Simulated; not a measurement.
Gas-phase electronic energies from the program, PBE0-D4/def2-TZVP geometries. CCSD(T)/CBS adds triple-zeta CCSD(T) − MP2 to the extrapolated MP2 energy (def2 sets, frozen cores). DFT in def2-TZVPP. Each species was taken in one conformer, which may not be the lowest.

Consider the formal exchange of groups at a C–Si bond: `C[Si](F)(Cl)C#N` + `COB(Cl)Cl` → `CCOB(Cl)Cl` + `N#C[SiH](F)Cl`.

`C[Si](F)(Cl)C#N`:

```xyz
9

C    -0.380    1.214   -0.024
Si   -0.031   -0.524    0.442
F     0.777   -0.605    1.801
Cl   -1.714   -1.636    0.625
C     1.026   -1.347   -0.828
N     1.677   -1.818   -1.653
H     0.554    1.774   -0.115
H    -0.903    1.251   -0.982
H    -1.005    1.691    0.733
```

`COB(Cl)Cl`:

Z-matrix (Å, degrees):
```
C
O 1 1.417
H 1 1.091 2 108.7
H 1 1.090 2 107.8 3 118.2
H 1 1.091 2 111.7 3 -121.0
B 2 1.331 1 126.0 3 108.4
Cl 6 1.763 2 123.2 1 0.6
Cl 6 1.752 2 118.1 1 -179.4
```

`CCOB(Cl)Cl`:

```xyz
11

C     0.715   -0.953   -0.850
C    -0.591   -0.266   -0.543
O    -0.705   -0.002    0.855
B    -0.312    1.118    1.456
Cl    0.389    2.482    0.582
Cl   -0.502    1.242    3.194
H     0.759   -1.209   -1.911
H     0.814   -1.872   -0.270
H     1.561   -0.302   -0.621
H    -1.440   -0.905   -0.791
H    -0.687    0.668   -1.102
```

`N#C[SiH](F)Cl`:

```xyz
6

N     0.409    0.411   -2.385
C     0.249    0.223   -1.260
Si   -0.003   -0.140    0.525
F     0.865    0.901    1.336
Cl   -1.957    0.112    0.951
H     0.437   -1.506    0.833
```

(1) Is it downhill or uphill in electronic energy at CCSD(T)/CBS, and by how much? (Best estimate.)

(2) What do these levels give: BLYP-D4, r2SCAN-D4, r2SCANh-D4, PBE, HF/def2-QZVPP, HF/CBS(def2)? (Estimate.)

Largest T1 diagnostic among the species: 0.012.

Results:

(1) The calculation gave: Uphill: ΔE = +47.2 kJ/mol.

(2) The program gave: BLYP-D4 49.2, r2SCAN-D4 52.4, r2SCANh-D4 52.4, PBE 50.2, HF/def2-QZVPP 43.7, HF/CBS(def2) 43.6 kJ/mol.

At CCSD(T), def2-SVP lies −13.6 kJ/mol from the extrapolated value and def2-TZVPP −1.2 kJ/mol. Leaving LDA and LC-ωPBE aside and taking each functional with its dispersion term where it has one, the values, not all of them listed here, spread over 5.5 kJ/mol, from ωB97X-V to B97M-V.

Wall-clock times of runs on species here (6 to 11 atoms): BLYP-D4/def2-TZVPP single point (4 runs), 1.7 to 11 s each on 2 threads; CCSD(T)/def2-SVP single point (4 runs), 2.2 to 24 s each on 2 threads; r2SCANh-D4/def2-TZVPP single point (4 runs), 3.9 to 76 s each on 2 threads; LC-wPBE/def2-TZVPP single point (2 runs), 3.7 to 23 s each on 2 threads; PBE0-D4/def2-TZVP relaxation (4 runs), 24 to 92 s each on 2 threads, plus one NVIDIA H100 GPU for 2 of the runs; PBE0-D4/def2-TZVP vibrational analysis (3 runs), 75 s to 2.5 min each on 2 threads, plus one NVIDIA H100 GPU for one of the runs. The processor was AMD EPYC 7R13 (where recorded). Some hosts and some GPUs were shared, and the program was a development build.
